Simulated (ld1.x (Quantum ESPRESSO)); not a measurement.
**Pseudopotential generation for Pu (Z = 94): PAW, PBE, scalar-relativistic.**

plutonium (Pu), PAW, made with ld1.x (Quantum ESPRESSO) 7.5 (PBE, scalar-relativistic). Core [Xe] 4f14, reference 5d10 5f6 6s2 6p6 6d0 7s1.75 7p0.25. Waves: 6s (bound): rcut 2.15, rcutus 2.55 bohr; 7s (bound): rcut 2.15, rcutus 2.55 bohr; 6p (bound): rcut 2.30, rcutus 2.55 bohr; 7p (bound): rcut 2.30, rcutus 2.55 bohr; 5d (bound): rcut 1.20, rcutus 1.40 bohr; 6d (bound, empty): rcut 1.20, rcutus 1.40 bohr; 5f (bound): rcut 0.95, rcutus 1.15 bohr; 5f channel at 2.8 Ry: rcut 0.95, rcutus 1.15 bohr. Local part: all-electron potential smoothed inside 0.95 bohr (lloc = -1). Core correction: Bessel-smoothed model core, default radius (core density twice the valence density). Augmentation charge: BESSEL, radius 0.75 bohr.

Q: Does the generator finish with these settings?

A: Yes, a potential is produced and its reference levels are reproduced.

Q: Is the overlap operator S = 1 + Σ q|β⟩⟨β| positive definite (Bessel basis up to 400 Ry)?

A: No: its lowest eigenvalue is -0.499, in the d channel, so the generalised eigenproblem breaks down once the basis is large enough.

Its largest configuration-test error is -137 meV (5d10 5f6 6s2 6p6 6d0 7s0 7p0). Test run stopped at test 4 of 7 (negative rho).

The ghost test of this file was not conclusive. Its overlap operator is not positive definite in a basis up to 400 Ry (lowest eigenvalue s -0.09, p -0.19, d -0.50), so the file is unfit for use: the generalised eigenproblem breaks down once the basis is large enough, and its test numbers describe a broken file.

Timing: the calculation behind this needed 3.4 s on one thread (processor not recorded).
